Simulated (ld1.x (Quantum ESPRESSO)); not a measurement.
# Building the TM potential for americium (Am) (PBE, scalar-relativistic).

| Item | Value |
| --- | --- |
| Element | Am (Z = 95) |
| Generator | ld1.x (Quantum ESPRESSO) 7.5 |
| Type | norm-conserving Troullier–Martins (Kleinman–Bylander form) |
| Functional | PBE |
| Relativity | scalar-relativistic |
| Frozen core | [Xe] 4f14 5d10 5f7 |
| Valence charge | 10 |
| Reference configuration | 6s2 6p6 6d0 7s0.5 7p0 (charge +1.5) |
| Partial waves | 6s (bound): rc 1.35 bohr; 6p (bound): rc 1.95 bohr; 6d (bound, empty): rc 3.05 bohr |
| Local potential | all-electron potential smoothed inside 1.85 bohr (lloc = -1) |
| Core correction | a·sin(br)/r model core inside 0.65 bohr |

Occupied shells without a wave of their own: 7s. They enter only through the test configuration that unscreens the potential, and ld1.x also counts them in the model core charge.

All-electron outer shells of the reference configuration (PBE, scalar-relativistic, ld1.x):

```tsv
shell	level (eV)	outermost node (bohr)	outermost maximum (bohr)
6s	-60.72	0.73	1.26
6p	-32.74	0.83	1.52
5f	-12.32	0.41	0.96
7s	-11.86	1.65	3.19
6d	-9.86	1.00	2.27
7p	-7.43	2.09	4.25
```

Calculated quality:

```json
{
  "Cutoffs needed": "60 Ry and 110 Ry (the cutoffs (Ry, on a coarse ladder) from which the occupation-weighted sum of valence levels, in a spherical-Bessel basis at the reference potential, stays within 10 and 1 mRy of its value at 400 Ry)",
  "Ghost test": "no extra level below or beside the all-electron valence levels (s, p, d, f tested) (spherical-Bessel basis up to 400 Ry, 20 bohr box)",
  "Largest excitation error": "-451 meV (all-electron minus pseudo) for 6s1 6p6 6d0 7s2 7p0, out of 7 test configurations"
}
```

ld1.x takes every shell without a wave as core, so the model core holds the 7s electrons as well and exchange and correlation see them twice. This cancels in the reference configuration, but the file is broken for other ones, and its errors say nothing about a proper core correction.

Generation and tests took about 4.2 s on one core of a shared server CPU.
